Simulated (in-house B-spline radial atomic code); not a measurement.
Ionisation energies along the 72-electron series, configuration [Xe] 4f14 5d4, as differences of self-consistent energies. Dirac energy differences include first-order Breit, QED and recoil terms. NIST's values go from ground level to ground level; the uncertainty of those that are theory runs from under 0.1 % in few-electron ions to several per cent in heavy many-electron ones. Computed with an all-electron radial atomic-structure program (B-spline basis): Dirac-Hartree-Fock, average of the configuration, finite nuclei.

```json
{"ion": "W2+", "configuration after": "[Xe] 4f14 5d3", "ionisation energy (eV)": "24.0", "IE/(q+1)² (eV)": "2.6628", "Breit and QED recoil part (eV)": "0.011327", "tabulated value (eV)": "26", "tabulated kind": "semi-empirical", "computed minus tabulated (eV)": "-2.0"}
{"ion": "Re3+", "configuration after": "[Xe] 4f14 5d3", "ionisation energy (eV)": "38.0", "IE/(q+1)² (eV)": "2.3762", "Breit and QED recoil part (eV)": "0.011202", "tabulated value (eV)": "39.1", "tabulated kind": "tabulated theory", "computed minus tabulated (eV)": "-1.1"}
{"ion": "Os4+", "configuration after": "[Xe] 4f14 5d3", "ionisation energy (eV)": "53.8", "IE/(q+1)² (eV)": "2.1536", "Breit and QED recoil part (eV)": "0.0093129", "tabulated value (eV)": "55", "tabulated kind": "tabulated theory", "computed minus tabulated (eV)": "-1.2"}
{"ion": "Ir5+", "configuration after": "[Xe] 4f14 5d3", "ionisation energy (eV)": "71.3", "IE/(q+1)² (eV)": "1.9793", "Breit and QED recoil part (eV)": "0.0059583", "tabulated value (eV)": "72", "tabulated kind": "tabulated theory", "computed minus tabulated (eV)": "-0.7"}
{"ion": "Pt6+", "configuration after": "[Xe] 4f14 5d3", "ionisation energy (eV)": "?", "IE/(q+1)² (eV)": "?", "Breit and QED recoil part (eV)": "?", "tabulated value (eV)": "?", "tabulated kind": "tabulated theory", "computed minus tabulated (eV)": "?"}
{"ion": "Au7+", "configuration after": "[Xe] 4f14 5d3", "ionisation energy (eV)": "110.5", "IE/(q+1)² (eV)": "1.7264", "Breit and QED recoil part (eV)": "-0.004609", "tabulated value (eV)": "112", "tabulated kind": "tabulated theory", "computed minus tabulated (eV)": "-1.5"}
{"ion": "Hg8+", "configuration after": "[Xe] 4f14 5d3", "ionisation energy (eV)": "132.2", "IE/(q+1)² (eV)": "1.6319", "Breit and QED recoil part (eV)": "-0.0117", "tabulated value (eV)": "134", "tabulated kind": "tabulated theory", "computed minus tabulated (eV)": "-1.8"}
{"ion": "Tl9+", "configuration after": "[Xe] 4f14 5d3", "ionisation energy (eV)": "?", "IE/(q+1)² (eV)": "?", "Breit and QED recoil part (eV)": "?", "tabulated value (eV)": "?", "tabulated kind": "tabulated theory", "computed minus tabulated (eV)": "?"}
{"ion": "Pb10+", "configuration after": "[Xe] 4f14 5d3", "ionisation energy (eV)": "179.5", "IE/(q+1)² (eV)": "1.4838", "Breit and QED recoil part (eV)": "-0.029459", "tabulated value (eV)": "182", "tabulated kind": "tabulated theory", "computed minus tabulated (eV)": "-2.5"}
{"ion": "Bi11+", "configuration after": "[Xe] 4f14 5d3", "ionisation energy (eV)": "205.1", "IE/(q+1)² (eV)": "1.4246", "Breit and QED recoil part (eV)": "-0.040124", "tabulated value (eV)": "208", "tabulated kind": "tabulated theory", "computed minus tabulated (eV)": "-2.9"}
{"ion": "Po12+", "configuration after": "[Xe] 4f14 5d3", "ionisation energy (eV)": "232.0", "IE/(q+1)² (eV)": "1.3729", "Breit and QED recoil part (eV)": "-0.052028", "tabulated value (eV)": "235", "tabulated kind": "tabulated theory", "computed minus tabulated (eV)": "-3.0"}
{"ion": "At13+", "configuration after": "[Xe] 4f14 5d3", "ionisation energy (eV)": "?", "IE/(q+1)² (eV)": "?", "Breit and QED recoil part (eV)": "?", "tabulated value (eV)": "?", "tabulated kind": "tabulated theory", "computed minus tabulated (eV)": "?"}
{"ion": "Rn14+", "configuration after": "[Xe] 4f14 5d3", "ionisation energy (eV)": "289.5", "IE/(q+1)² (eV)": "1.2865", "Breit and QED recoil part (eV)": "-0.079575", "tabulated value (eV)": "293", "tabulated kind": "tabulated theory", "computed minus tabulated (eV)": "-3.5"}
{"ion": "Fr15+", "configuration after": "[Xe] 4f14 5d3", "ionisation energy (eV)": "320.0", "IE/(q+1)² (eV)": "1.2501", "Breit and QED recoil part (eV)": "-0.095283", "tabulated value (eV)": "324", "tabulated kind": "tabulated theory", "computed minus tabulated (eV)": "-4.0"}
```

Fill in the row of Pt6+.

ionisation energy (eV): 90.2; IE/(q+1)² (eV): 1.8401; Breit and QED recoil part (eV): 0.0012921; tabulated value (eV): 91; computed minus tabulated (eV): -0.8.

Fill in the row of Tl9+.

ionisation energy (eV): 155.2; IE/(q+1)² (eV): 1.5521; Breit and QED recoil part (eV): -0.01998; tabulated value (eV): 158; computed minus tabulated (eV): -2.8.

Fill in the row of At13+.

ionisation energy (eV): 260.1; IE/(q+1)² (eV): 1.3272; Breit and QED recoil part (eV): -0.065166; tabulated value (eV): 263; computed minus tabulated (eV): -2.9.

Where a p, d or f electron is removed, the computed value is a mean over both j, so part of the spin-orbit splitting enters the gap to the tabulated one, beside averaging over terms, missing correlation and the tabulated value's own uncertainty.

Run times: 28 timed runs behind this needed 1.1 to 2.2 s of wall time each (median 1.6 s), on one thread (processor not recorded).
